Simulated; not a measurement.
`[CH3][Sc]([CH3])[NH2]`. Total charge 0; spin multiplicity 1.

| atom | x (Å) | y (Å) | z (Å) |
| --- | --- | --- | --- |
| C1 | 1.4926 | -0.6223 | -1.3105 |
| Sc2 | 0.0792 | 0.1698 | 0.1738 |
| C3 | -2.0032 | -0.5301 | 0.1410 |
| N4 | 0.6661 | 1.5012 | 1.5125 |
| H5 | 0.9870 | -0.9089 | -2.2426 |
| H6 | 1.9950 | -1.5286 | -0.9427 |
| H7 | 2.2892 | 0.0838 | -1.5788 |
| H8 | -2.2955 | -1.0111 | 1.0849 |
| H9 | -2.7176 | 0.2903 | -0.0147 |
| H10 | -2.1814 | -1.2624 | -0.6575 |
| H11 | 1.5967 | 1.8921 | 1.6035 |
| H12 | 0.0918 | 1.9262 | 2.2311 |

(1) List the harmonic frequencies (cm⁻¹, unscaled) at PBE0-D4/def2-TZVP. (An estimate is asked.)

(2) Is this a minimum?

(3) Give the ideal-gas thermochemistry at 298.15 K and 1 bar (rigid rotor, harmonic oscillator; point group C1, symmetry number 1).

(4) And at 400, 500, 600, 800 and 1000 K?

(5) Rotational constants (cm⁻¹)?

## Answers

(1) The calculation gave: 17, 23, 53, 118, 121, 302, 352, 389, 394, 425, 446, 492, 535, 554, 668, 1150, 1155, 1420, 1421, 1423, 1425, 1542, 2991, 2992, 3065, 3066, 3076, 3079, 3530, 3618.

(2) Yes, all 30 modes are real.

(3) Zero-point energy 238.3 kJ/mol; H(298) − E = 266.1 kJ/mol; entropy 413.2 J/(mol·K), of which translation 165.1, rotation 110.8, vibration 137.2; G(298) − E = 142.9 kJ/mol. Modes under 100 cm⁻¹ are hindered rotations or soft bends, so the harmonic entropy is rough.

(4) 
```json
{"T (K)": "400", "H − E (kJ/mol)": "280.7", "S (J/mol/K)": "455.3", "G − E (kJ/mol)": "98.6"}
{"T (K)": "500", "H − E (kJ/mol)": "296.6", "S (J/mol/K)": "490.7", "G − E (kJ/mol)": "51.3"}
{"T (K)": "600", "H − E (kJ/mol)": "313.8", "S (J/mol/K)": "522.0", "G − E (kJ/mol)": "0.6"}
{"T (K)": "800", "H − E (kJ/mol)": "351.3", "S (J/mol/K)": "575.8", "G − E (kJ/mol)": "-109.3"}
{"T (K)": "1000", "H − E (kJ/mol)": "392.3", "S (J/mol/K)": "621.5", "G − E (kJ/mol)": "-229.2"}
```

(5) 0.1478, 0.1382, 0.07333.

Wall-clock times of runs on this molecule (12 atoms): PBE0-D4/def2-TZVP relaxation, 40 s; PBE0-D4/def2-TZVP vibrational analysis, 2.8 min. They ran on 4 threads of Arm Neoverse V1. The hosts were shared, so the times are rough. The program was a development build.
